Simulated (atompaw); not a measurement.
**Scattering properties, PAW (atompaw) potential for hydrogen (H)**

```
Element                 : hydrogen (H)
Generator               : atompaw 4.2.0.5
Type                    : PAW
Functional              : LDA (PW92)
Relativity              : scalar-relativistic
Frozen core             : none
Valence charge          : 1
Reference configuration : 1s1
Partial waves           : 1s (bound): rc 0.85 bohr; 1s channel at 1.9 Ry: rc 0.85 bohr; 2p channel at 0.3 Ry: rc 0.60 bohr
Local potential         : bessel scheme, radius 0.60 bohr
Core correction         : none
Augmentation charge     : sinc compensation charge, radius 0.85 bohr; PAW radius 0.85 bohr; waves and projectors: custom polynom2 7 10 vanderbiltortho
```

The phase is arctan(r·u′/u) with u = r·R(r), unwrapped; energies in Ry, scanned from -2 to 5 Ry. A pole is an energy at which the radial function vanishes at the test radius. The pseudo phase is shifted by a multiple of π to meet the all-electron one at the reference energy, and phase errors are pseudo minus all-electron; the curves can meet again beyond the range given. Levels narrower than the energy grid can be missing from the lists of poles. n/a: not evaluated, since a narrow level or a reset projector energy made the automatic matching unsafe.

```json
{"channel": "s", "radius (bohr)": "0.85", "reference energy (Ry)": "-0.47", "poles, all-electron": "none", "poles, pseudo": "none", "unbroken range about the reference energy with phases within 0.05 rad": "the whole range", "phase error 1 Ry above the reference energy (rad)": "-0.000"}
{"channel": "p", "radius (bohr)": "0.85", "reference energy (Ry)": "0.30", "poles, all-electron": "none", "poles, pseudo": "none", "unbroken range about the reference energy with phases within 0.05 rad": "n/a", "phase error 1 Ry above the reference energy (rad)": "n/a"}
```

Phases in the p channel:

| E (Ry) | all-electron | pseudo |
| --- | --- | --- |
| -2.00 | 1.097 | 1.097 |
| -1.52 | 1.082 | 1.081 |
| -1.04 | 1.065 | 1.065 |
| -0.56 | 1.046 | 1.046 |
| -0.08 | 1.026 | 1.026 |
| 0.40 | 1.004 | 1.004 |
| 0.88 | 0.980 | 0.980 |
| 1.36 | 0.953 | 0.953 |
| 1.84 | 0.923 | 0.922 |
| 2.32 | 0.889 | 0.888 |
| 2.80 | 0.852 | 0.847 |
| 3.28 | 0.809 | 0.792 |
| 3.76 | 0.761 | -2.266 |
| 4.24 | 0.707 | -2.406 |
| 4.72 | 0.644 | -2.474 |

The atompaw run behind this took 0.37 s (wall time) on one thread (processor not recorded).
